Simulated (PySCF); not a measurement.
C6H6O, SMILES C#C[C@@H]1CC=CO1. Heavy atoms are numbered as in [CH:1]#[C:2][C@@H:3]1[CH2:4][CH:5]=[CH:6][O:7]1. Hydrogens are named by the atom that carries them.

Geometry: B3LYP-D3(BJ)/def2-SVP. The structure was generated by enumeration; whether it is a known compound was not checked. Other conformers were not sampled.

Calculation: M06-2X/def2-TZVP (PySCF).

ESP charges are fitted to the potential on shells at 1.4 to 2.0 van der Waals radii. Atomic charges (e), one atom of each kind:

| atom | ESP fit | meta-Löwdin | IAO | Löwdin |
|---|---|---|---|---|
| C1 (CH) | -0.42 | -0.20 | -0.23 | -0.08 |
| C2 | -0.02 | -0.04 | -0.04 | -0.09 |
| C3 (CH) | 0.17 | 0.12 | 0.08 | -0.24 |
| C4 (CH2) | -0.06 | -0.20 | -0.26 | -0.21 |
| C5 (CH) | -0.25 | -0.22 | -0.25 | -0.21 |
| C6 (CH) | -0.07 | 0.09 | 0.07 | -0.25 |
| O7 | -0.24 | -0.36 | -0.37 | 0.23 |
| H on C1 | 0.31 | 0.17 | 0.20 | 0.13 |
| H on C3 | 0.10 | 0.14 | 0.17 | 0.16 |
| H on C4 | 0.06 | 0.11 | 0.14 | 0.14 |
| H on C5 | 0.14 | 0.13 | 0.16 | 0.14 |
| H on C6 | 0.18 | 0.14 | 0.17 | 0.14 |

Q: Give the Mayer and Wiberg (Löwdin basis) orders of the bonds. (The exact figures need the calculation; the answer reports its results.)

A: 
| bond | Mayer | Wiberg |
|---|---|---|
| C1–C2 | 3.05 | 2.96 |
| C2–C3 | 1.08 | 1.23 |
| C3–C4 | 0.93 | 1.09 |
| C4–C5 | 0.97 | 1.20 |
| C5–C6 | 1.86 | 2.02 |
| C3–O7 | 0.89 | 1.30 |
| C6–O7 | 1.07 | 1.58 |
